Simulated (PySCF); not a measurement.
**Two-component Hartree-Fock for At⁸²⁺ (astatine, charge +82)**

Start: [He] 2s1; 2s1/2 filled at m_j = +1/2. Calculated with PySCF 2.14 in an uncontracted even-tempered set (16 s from 78 bohr⁻², ratio 2.4; 13 p from 100 bohr⁻², ratio 2.4; 5 d from 310 bohr⁻², ratio 2.6; 4 f from 470 bohr⁻², ratio 2.6): generalised Hartree-Fock with the X2C-1e Hamiltonian and a Gaussian nucleus; one run each with spin-orbit coupling (SO) switched off, then screened by Boettger's factors.

| spinor shell | electrons | ε, spin-free (eV) | ε, screened SO (eV) | weight of nominal j (screened SO) | rms radius, screened SO (bohr) |
| --- | --- | --- | --- | --- | --- |
| 1s1/2 | 2 | -107684.3 | -107684.3 | 1.000 | 0.0171 |
| 2s1/2 | 1 | -27182.6 | -27182.6 | 1.000 | 0.0664 |

```csv
quantity,spin-free,screened SO
E (hartree),-9022.41397,-9022.41397
M_J,1/2,1/2
⟨J²⟩,0.750,0.750
⟨L²⟩,0.000,0.000
⟨S²⟩,0.750,0.750
```

Each row is a mean over spinors that exchange with the open shell spreads, by up to 92.082 eV (1s1/2).

Breit and QED terms are absent; they matter most for the inner s and p1/2 levels.

Densities and radii are taken from the X2C orbitals without a picture-change correction, which distorts them close to the nucleus.

Without spin-orbit coupling the j labels of p, d and f shells carry no meaning; the spin-free column gives the mean over the occupied spinors of each nl shell.
